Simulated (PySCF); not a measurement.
Identify the unknown among the candidates.

All candidates are C5H9NSi.

* NMR, other nuclei: isotropic shieldings of nuclei other than C and H, by class: 236 (1 N), 384 (1 Si) ppm [GIAO KT3/pcSseg-1]
* UV, first state: lowest singlet excitation: 6.02 eV (206 nm, f = 0.002) [TDDFT wB97X-D/def2-SVPD]
* Dipole: 0.82 D [wB97X-D/def2-SVPD]
* Rotational structure: rotational constants A, B, C: 2.739, 2.116, 1.448 GHz [PBE0-D3(BJ)/def2-SVP]
* 1H NMR: chemical shifts (computed TMS as zero) by class: 4.68 (1 H), 2.47 (1 H), 2.14 (1 H), 2.06 (1 H), 1.82 (1 H), 1.57 (1 H), 1.38 (2 H), 1.37 (1 H) ppm [GIAO KT3/pcSseg-1]
* 13C NMR: chemical shifts (computed TMS as zero) by class: 80.1 (1 C), 64.4 (1 C), 29.3 (1 C), 25.0 (1 C), 21.7 (1 C) ppm [GIAO KT3/pcSseg-1]
* UV, strongest line: among the 10 lowest singlet transitions: S9 at 7.67 eV (162 nm, f = 0.124) [TDDFT wB97X-D/def2-SVPD]
* Triplet: lowest triplet excitation (Tamm–Dancoff): 5.27 eV [TDA wB97X-D/def2-SVPD]
* Polarisability: 89.3 au [wB97X-D/def2-SVPD]

Electronic properties: PySCF, gas phase, density fitting. Levels stand in brackets. The structure is a single PBE0-D3(BJ)/def2-SVP conformer in the gas phase; no vibrational or solvent corrections. NMR values are class means; diastereotopic atoms form classes of their own.

Task: Which candidate is it?
A. `C#C[C@H]1CN[SiH2]C1`
B. `C#C[C@@H]1CC[Si@@H]1N`
C. `C#C[C@@H]1CC[Si@H]1N`
D. `Cc1ccn([SiH3])c1`
E. `C[SiH2]n1cccc1`

Result: B. It is `C#C[C@@H]1CC[Si@@H]1N`. Numbering: `[CH:1]#[C:2][C@@H:3]1[CH2:4][CH2:5][Si@@H:6]1[NH2:7]`. Its formula, C5H9NSi, gives 3 degrees of unsaturation: 1 ring and 2 π bonds in the structure found. 5 carbons fall into 5 classes; from least to most shielded: alkyne carbon [C2] (80.1 ppm), terminal alkyne carbon [C1] (64.4 ppm), ring sp3 carbon bound to silicon [C3] (29.3 ppm), four-membered-ring carbon [C4] (25.0 ppm), ring sp3 carbon bound to silicon [C5] (21.7 ppm). Hydrogen classes from least to most shielded: 1 H on an SiH silicon, Si6 (4.68 ppm), 1 H on an sp3 carbon bound to silicon, C3 (2.47 ppm), 1 H on a terminal alkyne carbon, C1 (2.14 ppm), 1 H on a four-membered-ring carbon, C4 (2.06 ppm), 1 H on an sp3 carbon bound to silicon, C5 (1.82 ppm), 1 H on a four-membered-ring carbon, C4 (1.57 ppm), 2 H on a silicon-bound nitrogen, N7 (1.38 ppm, a mean of values up to 0.6 ppm apart in this geometry), 1 H on an sp3 carbon bound to silicon, C5 (1.37 ppm). The other shieldings belong to: 236 ppm, silicon-bound nitrogen [N7]; 384 ppm, SiH silicon [Si6]. The optimised geometry has point group C1 and is an asymmetric top.

The others, at the same levels:
- `C#C[C@@H]1CC[Si@H]1N` fails: its computed 1H shifts are 4.51 (1 H), 2.27 (1 H), 2.13 (1 H), 1.98 (1 H), 1.36 (1 H), 1.26 (1 H), 1.11 (2 H), 1.08 (1 H) ppm, static isotropic polarisability is 91.0 au (against 89.3 au) and rotational constant A is 3.386 GHz (against 2.739 GHz).
- `C#C[C@H]1CN[SiH2]C1` fails: its computed 13C shifts are 79.0 (1 C), 63.9 (1 C), 55.2 (1 C), 33.6 (1 C), 17.9 (1 C) ppm, 1H shifts are 4.88 (1 H), 4.82 (1 H), 3.33 (1 H), 2.92 (1 H), 2.73 (1 H), 1.99 (1 H), 1.34 (1 H), 1.04 (1 H), -0.04 (1 H) ppm and rotational constant A is 5.389 GHz (against 2.739 GHz).
- `C[SiH2]n1cccc1` fails: it has 3 carbon classes against 5; its computed 13C shifts are 116.0 (2 C), 106.6 (2 C), -2.4 (1 C) ppm, 1H shifts are 6.55 (2 H), 6.29 (2 H), 4.97 (2 H), 0.48 (3 H) ppm and lowest singlet excitation is 6.18 eV (201 nm, f = 0.039) (against 6.02 eV).
- `Cc1ccn([SiH3])c1` fails: its computed 13C shifts are 119.2 (1 C), 119.2 (1 C), 114.6 (1 C), 107.7 (1 C), 14.8 (1 C) ppm, 1H shifts are 6.40 (1 H), 6.35 (1 H), 6.11 (1 H), 4.86 (3 H), 2.20 (3 H) ppm and lowest triplet excitation (Tamm–Dancoff) is 4.24 eV (against 5.27 eV).

Each candidate is one conformer, not necessarily the lowest. Dipoles, sizes and rotational constants follow the conformer. The torsions of the flexible species, by atom-mapped SMILES:
- `[CH:1]#[C:2][C@@H:3]1[CH2:4][CH2:5][Si@@H:6]1[NH2:7]`: H–N7–Si6–C5 -56°, H–N7–Si6–C5 157°
- `[CH:1]#[C:2][C@@H:3]1[CH2:4][CH2:5][Si@H:6]1[NH2:7]`: H–N7–Si6–C5 -160°, H–N7–Si6–C5 46°
- `[CH3:1][SiH2:2][n:3]1[cH:4][cH:5][cH:6][cH:7]1`: C1–Si2–N3–C4 -123°

The conformers of `C#C[C@H]1CN[SiH2]C1` aren't listed.

Wall-clock times with 16 atoms in the input: KT3/pcSseg-1 NMR shielding (5 runs), 29 to 55 s each; TDDFT wB97X-D/def2-SVPD (4 runs), 1.9 to 7.6 min each; PBE0-D3(BJ)/def2-SVP geometry optimisation (3 runs), 2.4 to 5.5 min each. They ran on one thread of various AMD EPYC, Arm Neoverse and Intel Xeon processors. This isn't a like-for-like benchmark. The hosts were shared with other jobs, which can slow a run.
